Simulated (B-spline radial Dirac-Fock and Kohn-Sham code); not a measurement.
**Diagram lines of Bk⁶⁹⁺**

System: the Bk⁶⁹⁺ ion, configuration [Ar] 3d10.

The run's input, task.json:

```json
{"items": [{
  "Z": 97,
  "q": 69,
  "cfg": [[1, 0, 2], [2, 0, 2], [2, 1, 6], [3, 0, 2], [3, 1, 6], [3, 2, 10]],
  "A": 247,
  "rrms": 5.8153,
  "do": ["binding"]
}]}
```

Command: `python xray_run.py task.json out`

Method: relaxed Dirac-Fock hole states (ΔSCF) with Breit and QED corrections and a finite nucleus. Computed with a radial B-spline solver. A line energy is the difference of two single-hole energies; the list is a selection of electric-dipole transitions between resolved j subshells. The model has no electron correlation.

| line | energy (eV) | wavelength (Å) |
| --- | --- | --- |
| Kβ1 (K-M3) | 127028.3 | 0.097604 |
| Kβ3 (K-M2) | 125798.2 | 0.098558 |
| Kα1 (K-L3) | 112256.4 | 0.11045 |
| Kα2 (K-L2) | 107287.1 | 0.11556 |
| Lβ3 (L1-M3) | 20607.0 | 0.60166 |
| Lβ1 (L2-M4) | 20299.0 | 0.61079 |
| Lβ4 (L1-M2) | 19377.0 | 0.63985 |
| Lη (L2-M1) | 18133.1 | 0.68375 |
| Lα1 (L3-M5) | 15573.2 | 0.79614 |
| Lα2 (L3-M4) | 15329.7 | 0.80878 |
| Lℓ (L3-M1) | 13163.8 | 0.94186 |
